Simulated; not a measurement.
Reactions of CH$_{7}$InN$_{2}$, SMILES `NC[NH][InH2]`.

Gas-phase electronic energies from the program, PBE0-D4/def2-TZVP geometries. CCSD(T)/CBS is the MP2 limit (def2-TZVPP, def2-QZVPP) plus CCSD(T) − MP2 in def2-TZVPP, frozen cores. This one scheme is used for every species. Functionals use def2-TZVPP. B3LYP here is the variant with VWN-RPA as its local correlation; programs differ in this. Elements past krypton have def2 core potentials. For As, In, Se outer-core shells are correlated without core-valence functions, which leaves a few kJ/mol of doubt a bond. Scalar relativity is left out up to krypton. Each species was taken in one conformer, which may not be the lowest. Close contacts that the SMILES don't draw, and that count in the energies: In···N 2.43 Å in `NC[NH][InH2]`; In···O 2.43 Å in `OB(O)[O][InH2]`.

```
                                                      reaction  r2SCAN-D4 (kJ/mol)  B3LYP-D4 (kJ/mol)  CCSD/CBS(def2) (kJ/mol)
`NC[NH][InH2]` + `O[SiH](O)F` → `NCO[SiH](O)F` + `[NH2][InH2]`                  21                 13                       27
          `NC[NH][InH2]` + `OB(O)O` → `OB(O)[O][InH2]` + `NCN`                 -26                -26                      -25
                 `NC[NH][InH2]` + H₂Se → `[SeH][InH2]` + `NCN`                 -82                -87                      -78
`NC[NH][InH2]` + `[SiH3][AsH2]` → `[AsH2][InH2]` + `NCN[SiH3]`                 -45                -56                      -46
                `NC[NH][InH2]` + `BO` → `BOCN` + `[NH2][InH2]`                  11                  4                       17
            `NC[NH][InH2]` + `[AsH3]` → `[AsH2][InH2]` + `NCN`                 -33                -39                      -30
                           `NC[NH][InH2]` → `N[CH2][InH][NH2]`                   4                 -2                        5
                 `NC[NH][InH2]` + CH₃OH → `C[O][InH2]` + `NCN`                   3                 -3                        9
                     `NC[NH][InH2]` + H₂ → `C[NH][InH2]` + NH₃                 -51                -60                      -56
        `NC[NH][InH2]` + `C=CC=N` → `C=C/C=[N]\[InH2]` + `NCN`                  19                 12                       27
```

Problem. Give the CCSD(T)/CBS values in the same order. (An estimate is asked.)

Solution. The program gave: 31, -23, -73, -40, 20, -25, 5, 12, -50, 29 kJ/mol.

Largest T1 diagnostic: 0.017, for `C=C/C=[N]\[InH2]`.

Wall times of runs on species here (2 to 12 atoms): PBE0-D4/def2-TZVPP single point (23 runs), 0.05 to 4.1 s each; r2SCAN-D4/def2-TZVPP single point (23 runs), 0.2 to 6.5 s each; MP2/def2-QZVPP single point (13 runs), 6.5 to 33 s each; PBE0-D4/def2-TZVP vibrational analysis (19 runs), 0.15 s to 3.1 min each. They ran on 2 to 4 threads of various AMD EPYC, Arm Neoverse and Intel Xeon processors (where recorded). Some hosts were shared, so the times are rough. The program was a development build.
